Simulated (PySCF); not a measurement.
Al2(mu-Br)2(F)4 (Al2Br2F4), SMILES [F][Al]([F])[Br].[F][Al]([F])[Br] (of the two monomers; the molecule is their bridged dimer), neutral, multiplicity 1.

The structure is a stationary point at B3LYP-D3(BJ)/def2-SVP. The isomer is the one that the SMILES or the coordinates give; other isomers of the formula were not compared.

Level of theory: B3LYP-D3(BJ)/def2-SVP (PySCF).

Frequencies are harmonic and unscaled.

Computed normal modes with their intensities:
| mode | ν (cm⁻¹) | IR (km/mol) | moving atoms (share of kinetic energy) |
|---|---|---|---|
| 1 | 21 | 1.5 | F 67 %, Br 28 % |
| 2 | 103 | 0.0 | F 100 % |
| 3 | 115 | 0.0 | F 76 %, Br 24 % |
| 4 | 117 | 0.0 | F 53 %, Br 32 %, Al 15 % |
| 5 | 146 | 0.0 | F 72 %, Al 28 % |
| 6 | 163 | 17.9 | F 67 %, Br 33 % |
| 7 | 170 | 8.3 | F 60 %, Al 24 %, Br 17 % |
| 8 | 182 | 0.0 | F 57 %, Br 42 % |
| 9 | 186 | 20.0 | F 70 %, Br 30 % |
| 10 | 206 | 0.0 | Br 58 %, F 42 % |
| 11 | 236 | 0.0 | Al 85 %, Br 12 % |
| 12 | 307 | 182.3 | Al 53 %, F 31 %, Br 15 % |
| 13 | 328 | 0.0 | Al 54 %, F 36 %, Br 10 % |
| 14 | 407 | 300.5 | Al 81 %, Br 12 % |
| 15 | 782 | 264.4 | F 72 %, Al 28 % |
| 16 | 797 | 0.0 | F 69 %, Al 31 % |
| 17 | 972 | 0.0 | Al 52 %, F 48 % |
| 18 | 975 | 198.9 | Al 53 %, F 47 % |
